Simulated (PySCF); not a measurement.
PySCF input (PW6B95/def2-TZVPD):

```python
from pyscf import gto, scf, dft

mol = gto.M(
    atom='''
    Ga   -0.00000000   -0.00000000   -0.40082716
    F     0.00000000    0.00000000    1.38062690
    ''',
    basis='def2-tzvpd',
    charge=0,
    spin=2,
    symmetry='C2v',
    verbose=4,
)

mf = dft.UKS(mol, xc='pw6b95').density_fit(auxbasis='def2-universal-jkfit')
mf.grids.level = 3
mf.conv_tol = 1e-9
mf.max_cycle = 100
mf.max_memory = 1500
mf.kernel()
if not mf.converged:
    mf = mf.newton()
    mf.kernel(mf.make_rdm1())
mf.analyze()
```

Output:

```
PySCF version 2.14.0

[INPUT] verbose = 4
[INPUT] num. atoms = 2
[INPUT] num. electrons = 40
[INPUT] charge = 0
[INPUT] spin (= nelec alpha-beta = 2S) = 2
[INPUT] symmetry C2v subgroup None
[INPUT] Mole.unit = angstrom
[INPUT] Symbol           X                Y                Z      unit          X                Y                Z       unit  Magmom
[INPUT]  1 Ga     0.000000000000   0.000000000000  -0.400827160000 AA    0.000000000000   0.000000000000  -0.757453555687 Bohr   0.0
[INPUT]  2 F      0.000000000000   0.000000000000   1.380626900000 AA    0.000000000000   0.000000000000   2.609006721207 Bohr   0.0

nuclear repulsion = 82.8763677726722
point group symmetry = Coov, use subgroup C2v
symmetry origin: [0.00000000e+00 0.00000000e+00 6.61404149e-09]
symmetry axis x: [1. 0. 0.]
symmetry axis y: [0. 1. 0.]
symmetry axis z: [0. 0. 1.]
num. orbitals of irrep A1 = 42
num. orbitals of irrep A2 = 10
num. orbitals of irrep B1 = 21
num. orbitals of irrep B2 = 21
number of shells = 32
number of NR pGTOs = 161
number of NR cGTOs = 94
basis = def2-tzvpd
ecp = {}

******** <class 'pyscf.df.df_jk.DFSymAdaptedUKS'> ********
method = DFSymAdaptedUKS
initial guess = minao
damping factor = 0
level_shift factor = 0
DIIS = <class 'pyscf.scf.diis.CDIIS'>
diis_start_cycle = 1
diis_space = 8
diis_damp = 0
SCF conv_tol = 1e-09
SCF conv_tol_grad = None
SCF max_cycles = 100
direct_scf = False
number electrons alpha = 21  beta = 19
XC library pyscf.dft.libxc version 7.1.2
    S. Lehtola, C. Steigemann, M. J. T. Oliveira, and M. A. L. Marques,  SoftwareX 7, 1–5 (2018)
XC functionals = pw6b95
    Y. Zhao and D. G. Truhlar,  J. Phys. Chem. A 109, 5656 (2005)
radial grids:
    Treutler-Ahlrichs [JCP 102, 346 (1995); DOI:10.1063/1.469408] (M4) radial grids

becke partition: Becke, JCP 88, 2547 (1988); DOI:10.1063/1.454033
pruning grids: <function nwchem_prune>
grids dens level: 3
symmetrized grids: C2v
atomic radii adjust function: <function treutler_atomic_radii_adjust>
small_rho_cutoff = 0
Freeze 0 electrons in irreps []
    40 free electrons in irreps A1 A2 B1 B2
Set gradient conv threshold to 3.16228e-05
tot grids = 35168
[...]

WARN: HOMO -0.15540971132476203 > LUMO -0.20947324479730234 was found in the canonicalized orbitals.

converged SCF energy = -2025.7070699232  <S^2> = 2.002494  2S+1 = 3.0016622
**** SCF Summaries ****
Total Energy =                       -2025.707069923201516
Nuclear Repulsion Energy =              82.876367772672182
One-electron Energy =                -2988.290517648450077
Two-electron Energy =                  879.707079952576578
Two-electron Coulomb Energy =          966.326150004745614
DFT Exchange-Correlation Energy =      -86.619070052169050
HOMO-LUMO gap [eV] =                    -1.464731173125007
Wave-function symmetry = B1
alpha occupancy for each irrep:     A1   A2   B1   B2
                                    11    1    5    4
beta  occupancy for each irrep:     A1   A2   B1   B2
                                    10    1    4    4
**** MO energy ****
alpha MO #1 (A1 #1), energy= -373.393280621949 occ= 1
alpha MO #2 (A1 #2), energy= -46.1983799703594 occ= 1
alpha MO #3 (B2 #1), energy= -40.9118195815015 occ= 1
alpha MO #4 (B1 #1), energy= -40.9097476403291 occ= 1
alpha MO #5 (A1 #3), energy= -40.9091092407617 occ= 1
alpha MO #6 (A1 #4), energy= -24.852071745899 occ= 1
alpha MO #7 (A1 #5), energy= -5.6336724796779 occ= 1
alpha MO #8 (B2 #2), energy= -3.90436509539849 occ= 1
alpha MO #9 (A1 #6), energy= -3.89659806276611 occ= 1
alpha MO #10 (B1 #2), energy= -3.89607662417175 occ= 1
alpha MO #11 (A1 #7), energy= -1.19223484073331 occ= 1
alpha MO #12 (A1 #8), energy= -0.924734364733308 occ= 1
alpha MO #13 (B2 #3), energy= -0.924625818270167 occ= 1
alpha MO #14 (A2 #1), energy= -0.922305451410931 occ= 1
alpha MO #15 (B1 #3), energy= -0.916966933473066 occ= 1
alpha MO #16 (A1 #9), energy= -0.914238002044485 occ= 1
alpha MO #17 (A1 #10), energy= -0.509087714309827 occ= 1
alpha MO #18 (B1 #4), energy= -0.433453786637861 occ= 1
alpha MO #19 (B2 #4), energy= -0.43022196813658 occ= 1
alpha MO #20 (A1 #11), energy= -0.358386542569767 occ= 1
alpha MO #21 (B1 #5), energy= -0.155409711324762 occ= 1
alpha MO #22 (B2 #5), energy= -0.0828778536119907 occ= 0
alpha MO #23 (A1 #12), energy= -0.00695819514953549 occ= 0
alpha MO #24 (A1 #13), energy= 0.0136283872805376 occ= 0
alpha MO #25 (A2 #2), energy= 0.066300184052842 occ= 0
alpha MO #26 (A1 #14), energy= 0.0675579000648774 occ= 0
alpha MO #27 (B1 #6), energy= 0.0769109837402998 occ= 0
alpha MO #28 (B2 #6), energy= 0.0782799619107683 occ= 0
alpha MO #29 (A1 #15), energy= 0.0821187726987688 occ= 0
alpha MO #30 (A1 #16), energy= 0.125102908580639 occ= 0
alpha MO #31 (B2 #7), energy= 0.13935141282082 occ= 0
alpha MO #32 (B1 #7), energy= 0.140470634057134 occ= 0
alpha MO #33 (A1 #17), energy= 0.248652901733498 occ= 0
alpha MO #34 (A2 #3), energy= 0.260910939199581 occ= 0
alpha MO #35 (B1 #8), energy= 0.262974295628481 occ= 0
alpha MO #36 (A1 #18), energy= 0.26533235216433 occ= 0
alpha MO #37 (B2 #8), energy= 0.26561896326326 occ= 0
alpha MO #38 (A1 #19), energy= 0.290758364442644 occ= 0
alpha MO #39 (B1 #9), energy= 0.291723571537142 occ= 0
alpha MO #40 (B2 #9), energy= 0.297152182761906 occ= 0
alpha MO #41 (A1 #20), energy= 0.339382175437829 occ= 0
alpha MO #42 (A1 #21), energy= 0.457085494015353 occ= 0
alpha MO #43 (A2 #4), energy= 0.519864980700666 occ= 0
alpha MO #44 (A1 #22), energy= 0.520375890292921 occ= 0
alpha MO #45 (B2 #10), energy= 0.653309856404914 occ= 0
alpha MO #46 (B1 #10), energy= 0.654344024743915 occ= 0
alpha MO #47 (A1 #23), energy= 0.672565747068942 occ= 0
alpha MO #48 (B2 #11), energy= 0.799223649647913 occ= 0
alpha MO #49 (B1 #11), energy= 0.800683279069102 occ= 0
alpha MO #50 (A2 #5), energy= 0.861721046701014 occ= 0
alpha MO #51 (A1 #24), energy= 0.864843676786059 occ= 0
alpha MO #52 (B1 #12), energy= 0.884139798256049 occ= 0
alpha MO #53 (B2 #12), energy= 0.885051362656981 occ= 0
alpha MO #54 (B1 #13), energy= 0.894079828230609 occ= 0
alpha MO #55 (B2 #13), energy= 0.8949257758525 occ= 0
alpha MO #56 (A1 #25), energy= 0.90686369306272 occ= 0
alpha MO #57 (A2 #6), energy= 0.986683661822758 occ= 0
alpha MO #58 (A1 #26), energy= 0.989068869099975 occ= 0
alpha MO #59 (A1 #27), energy= 1.04969216034034 occ= 0
alpha MO #60 (A1 #28), energy= 1.16582144623595 occ= 0
alpha MO #61 (B2 #14), energy= 1.19236935773615 occ= 0
alpha MO #62 (B1 #14), energy= 1.19415759954817 occ= 0
alpha MO #63 (A1 #29), energy= 1.32039583343368 occ= 0
alpha MO #64 (A1 #30), energy= 2.1890029106596 occ= 0
alpha MO #65 (A2 #7), energy= 2.2503504495187 occ= 0
alpha MO #66 (A1 #31), energy= 2.25099534172553 occ= 0
alpha MO #67 (B2 #15), energy= 2.31472469427567 occ= 0
alpha MO #68 (A2 #8), energy= 2.31656589249845 occ= 0
alpha MO #69 (B1 #15), energy= 2.31746023614341 occ= 0
alpha MO #70 (A1 #32), energy= 2.31809517737683 occ= 0
alpha MO #71 (B2 #16), energy= 2.40002756412356 occ= 0
alpha MO #72 (B1 #16), energy= 2.40131631840683 occ= 0
alpha MO #73 (A1 #33), energy= 2.70547996241225 occ= 0
alpha MO #74 (B2 #17), energy= 3.23429596035465 occ= 0
alpha MO #75 (B1 #17), energy= 3.24060415030686 occ= 0
alpha MO #76 (B2 #18), energy= 3.38486439391676 occ= 0
alpha MO #77 (B1 #18), energy= 3.38625661628784 occ= 0
alpha MO #78 (A1 #34), energy= 3.54482777157801 occ= 0
alpha MO #79 (A1 #35), energy= 3.71746395571581 occ= 0
alpha MO #80 (A1 #36), energy= 4.14213448412662 occ= 0
alpha MO #81 (A1 #37), energy= 5.09005579717793 occ= 0
alpha MO #82 (A1 #38), energy= 6.89994130886633 occ= 0
alpha MO #83 (A2 #9), energy= 6.89994655157784 occ= 0
alpha MO #84 (B2 #19), energy= 6.90355387695276 occ= 0
alpha MO #85 (B1 #19), energy= 6.9035550177267 occ= 0
alpha MO #86 (B2 #20), energy= 6.97296888302557 occ= 0
alpha MO #87 (B1 #20), energy= 6.97520157980592 occ= 0
alpha MO #88 (A1 #39), energy= 7.04313294404107 occ= 0
alpha MO #89 (A2 #10), energy= 8.46015812636422 occ= 0
alpha MO #90 (A1 #40), energy= 8.46023553052919 occ= 0
alpha MO #91 (B2 #21), energy= 8.53434669242816 occ= 0
alpha MO #92 (B1 #21), energy= 8.53521957295206 occ= 0
alpha MO #93 (A1 #41), energy= 8.84211563490194 occ= 0
alpha MO #94 (A1 #42), energy= 57.0484595386675 occ= 0
beta  MO #1 (A1 #1), energy= -373.390438978013 occ= 1
beta  MO #2 (A1 #2), energy= -46.1967882365776 occ= 1
beta  MO #3 (B2 #1), energy= -40.9112751192206 occ= 1
beta  MO #4 (A1 #3), energy= -40.9074175100497 occ= 1
beta  MO #5 (B1 #1), energy= -40.907144216927 occ= 1
beta  MO #6 (A1 #4), energy= -24.8444990766206 occ= 1
beta  MO #7 (A1 #5), energy= -5.62846730497297 occ= 1
beta  MO #8 (B2 #2), energy= -3.90148716567824 occ= 1
[...]
```

This is an excited triplet: at this geometry the singlet lies 3.72 eV lower at CCSD(T)/CBS(aug-cc-pVTZ,aug-cc-pVQZ).
